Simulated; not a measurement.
Results of a calculation; reference values are marked as such.
Question: These are the eigenvalues of the occupied orbitals of an atom or ion with whole-number occupations (eV). Level of theory: scalar-relativistic Kohn-Sham, LB94 model potential, spin-polarised, spherical densities, finite nucleus; Fermi nuclear charge, rms radius of each element as measured or else 0.836 A^(1/3) + 0.57 fm (a radial shooting solver on a logarithmic mesh with Libxc functionals).

1s down: -110663.4
1s up: -110663.3
2s up: -20880.25
2s down: -20880.02
2p up: -17558.80
2p down: -17558.63
3s up: -5543.307
3s down: -5543.030
3p up: -4615.357
3p down: -4615.077
3d up: -3780.182
3d down: -3779.679
4s up: -1689.675
4s down: -1689.022
4p up: -1386.243
4p down: -1385.781
4d up: -1070.229
4d down: -1069.910
4f up: -732.0151
4f down: -731.8299
5s down: -662.1333
5s up: -661.9611
5p up: -561.9984
5p down: -561.5755
5d up: -451.3216

Which element is it, and in what charge state? The configuration may be excited. Open shells, if any, are filled with parallel spins first.

Answer: Z = 90, thorium, charge +19: Th19+ in [Xe] 4f14 5d3. The list shows which subshells hold electrons but not how many an open one holds; the 1s level, -4066.8 hartree, gives Z - s = 90.2 by -(Z - s)^2/2, which with screening and relativity narrows Z to a few neighbours, and the depths of the outer levels then fix element, charge and occupations together.

The calculation behind this took 0.27 s of wall time on one thread (processor not recorded).
